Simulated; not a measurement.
Consider the substitution at a C–S bond: `[SiH3]C#CS[SiH3]` + NH₃ → `NC#C[SiH3]` + `[SiH3]S`.

Computed with an electronic-structure code on PBE0-D4/def2-TZVP structures; ΔE is electronic, products minus reactants. CCSD(T)/CBS adds triple-zeta CCSD(T) − MP2 to the extrapolated MP2 energy (def2 sets, frozen cores). This one scheme is used for every species. Functionals use def2-TZVPP. B3LYP here is the variant with VWN-RPA as its local correlation; programs differ in this. One conformer a species, not always the lowest.

`[SiH3]C#CS[SiH3]`:

Cartesian coordinates in Å:
```
Si 0.443 -0.856 2.531
C 0.428 -0.807 0.716
C 0.417 -0.771 -0.498
S 0.416 -0.749 -2.174
Si -0.600 1.146 -2.367
H 1.843 -0.894 3.025
H -0.278 -2.061 3.010
H -0.230 0.360 3.052
H 0.208 2.209 -1.726
H -0.709 1.366 -3.830
H -1.938 1.057 -1.739
```

NH₃:

Cartesian coordinates in Å:
```
N -0.094 0.090 0.250
H 0.884 -0.171 0.287
H -0.606 -0.721 -0.073
H -0.184 0.802 -0.464
```

`NC#C[SiH3]`:

Cartesian coordinates in Å:
```
N 1.867 -1.368 0.765
C 0.844 -0.618 0.351
C -0.103 0.064 0.022
Si -1.513 1.078 -0.471
H 1.874 -2.326 0.450
H 2.776 -0.932 0.744
H -2.354 0.327 -1.440
H -1.034 2.328 -1.117
H -2.357 1.447 0.696
```

`[SiH3]S`:

Z-matrix (Å, degrees):
```
Si
S 1 2.137
H 1 1.485 2 111.6
H 1 1.485 2 111.6 3 -122.0
H 1 1.482 2 104.8 3 119.0
H 2 1.344 1 94.7 3 60.9
```

CCSD(T)/CBS gives +0.24 eV.

Another level gave +0.14 eV. Which?
A. CCSD(T)/def2-TZVPP
B. SCS-MP2/def2-TZVPP
C. B3LYP/def2-TZVPP
D. r2SCAN/def2-TZVPP

D. r2SCAN 0.14, B3LYP 0.08, SCS-MP2/def2-TZVPP 0.27, CCSD(T)/def2-TZVPP 0.22 eV.

Largest T1 diagnostic among the species: 0.013.

In def2-TZVPP, CCSD(T) changes the Hartree–Fock value by +0.23 eV (the triples alone add +0.05 eV) and MP2 changes it by +0.32 eV. From PBE to PBE0 (25 % exact exchange), in def2-TZVPP and without D4, ΔE moves by −0.04 eV. The D4 term adds +0.08 eV with B3LYP and +0.05 eV with PBE0; it sums over pairs of atoms, weighted by their polarisabilities, and B3LYP, whose exchange is more repulsive, gets the larger term.

CCSD(T)/CBS has its own doubt, a few kJ/mol and more with outer-core shells, so smaller differences from it don't rank the levels.

Wall times of runs on species here (4 to 11 atoms): PBE0-D4/def2-TZVPP single point (4 runs), 0.46 to 3.7 s each on 2 to 4 threads; PBE0-D4/def2-TZVP relaxation (4 runs), 2.4 to 37 s each on 2 to 4 threads; PBE0-D4/def2-TZVP vibrational analysis (3 runs), 7.5 s to 2 min each on 2 threads; CCSD(T)/def2-TZVPP single point (4 runs), 1.6 s to 2.6 min each on 2 to 4 threads. They ran on various AMD EPYC and Arm Neoverse processors (where recorded). Some hosts were shared with other jobs. The program was a development build.
